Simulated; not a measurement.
Gas-phase electronic energies from the program, PBE0-D4/def2-TZVP geometries. CCSD(T)/CBS is the MP2 limit (def2-TZVPP, def2-QZVPP) plus CCSD(T) − MP2 in def2-TZVPP, frozen cores. This one scheme is used for every species. DFT in def2-TZVPP. B3LYP here is the variant with VWN-RPA as its local correlation; programs differ in this.

`CN(C)[SiH]` + H₂O → `O[SiH]` + `CNC`  (formal hydrolysis of the Si–N bond)

```json
{"level": "B3LYP", "ΔE (kcal/mol)": "-2.6"}
{"level": "CCSD/def2-SVP", "ΔE (kcal/mol)": "-0.2"}
```

**Question.** What does CCSD(T)/CBS give? (Best estimate.)

**Answer.** The calculation gave: +0.9 kcal/mol. The listed levels differ from it by -3.5, -1.1 kcal/mol.

Largest T1 diagnostic among the species: 0.016.

The D4 term adds +2.5 kcal/mol with B3LYP and +1.4 kcal/mol with PBE0; it sums over pairs of atoms, weighted by their polarisabilities, and B3LYP, whose exchange is more repulsive, gets the larger term. In def2-TZVPP, CCSD(T) changes the Hartree–Fock value by +6.2 kcal/mol (the triples alone add +1.2 kcal/mol) and MP2 changes it by +7.3 kcal/mol.

CCSD(T)/CBS has its own doubt, a few kJ/mol and more with outer-core shells, so smaller differences from it don't rank the levels.

Wall-clock times of runs on species here (3 to 11 atoms): CCSD(T)/def2-SVP single point (4 runs), 0.15 to 2.1 s each; PBE0-D4/def2-TZVP vibrational analysis (4 runs), 0.8 to 84 s each. They ran on 2 to 4 threads of Arm Neoverse V2 (where recorded). Some hosts were shared, and the program was a development build.
